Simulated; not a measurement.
Reactions of C2H7ClSi2, SMILES `C=C[SiH2][SiH2]Cl`.

Calculated with an electronic-structure code (gas phase, PBE0-D4/def2-TZVP geometries, no zero-point term in ΔE). CCSD(T)/CBS adds triple-zeta CCSD(T) − MP2 to the extrapolated MP2 energy (def2 sets, frozen cores). This one scheme is used for every species, atoms too. Functionals use def2-TZVPP. B3LYP here is the variant with VWN-RPA as its local correlation; programs differ in this. Open shells (•) are unrestricted, without spin–orbit coupling. Spin–orbit coupling would lower the free atoms: a little for C, Cl, Si. One conformer a species, not always the lowest.

| reaction | ωB97X-V (kJ/mol) | B3LYP-D4 (kJ/mol) | ωB97M-V (kJ/mol) | PBE0-D4 (kJ/mol) | CCSD(T)/CBS(def2) (kJ/mol) |
| --- | --- | --- | --- | --- | --- |
| `C=C[SiH2][SiH2]Cl` + H₂S → `C=C[SiH2][SiH2]S` + HCl | 36 | 35 | 36 | 30 | 33 |
| `C=C[SiH2][SiH2]Cl` + `CN[SiH2]O` → `CN([SiH2]O)[SiH2]Cl` + `C=C[SiH3]` | -65 | -65 | -72 | -54 | -68 |
| `C=C[SiH2][SiH2]Cl` → `C=C[SiH3]` + `[SiH]Cl` | 207 | 189 | 184 | 213 | 196 |
| `C=C[SiH2][SiH2]Cl` + CH₃NH₂ → `NC[SiH2][SiH2]Cl` + `C=C` | 13 | 15 | 12 | 14 | 14 |
| `C=C[SiH2][SiH2]Cl` → 2 C• + Cl• + 7 H• + 2 Si• | 4202 | 4175 | 4188 | 4178 | 4183 |
| `C=C[SiH2][SiH2]Cl` + H₂ → `C=C[SiH2][SiH3]` + HCl | 71 | 72 | 73 | 71 | 73 |
| `C=C[SiH2][SiH2]Cl` + `C#CO` → `C#COC=C` + `[SiH3][SiH2]Cl` | 51 | 51 | 55 | 54 | 58 |
| `C=C[SiH2][SiH2]Cl` + H₂O → `C=C[SiH2][SiH2]O` + HCl | 14 | 14 | 15 | 21 | 18 |
| `C=C[SiH2][SiH2]Cl` + `N[SiH3]` → `C=C[SiH2]N[SiH3]` + `[SiH3]Cl` | -60 | -59 | -65 | -48 | -63 |
| `C=C[SiH2][SiH2]Cl` + NH₃ → `N[SiH2][SiH2]Cl` + `C=C` | -41 | -40 | -41 | -35 | -38 |

Largest T1 diagnostic: 0.013, for `[SiH]Cl`.

Wall times of runs on species here (2 to 14 atoms): PBE0-D4/def2-TZVPP single point (23 runs), 0.05 to 5.5 s each on 2 to 4 threads, plus one NVIDIA H100 GPU for one of the runs; PBE0-D4/def2-TZVP vibrational analysis (19 runs), 0.15 s to 3.5 min each on 2 to 4 threads. They ran on various AMD EPYC, Arm Neoverse and Intel Xeon processors (where recorded). Some hosts and some GPUs were shared with other jobs. The program was a development build.
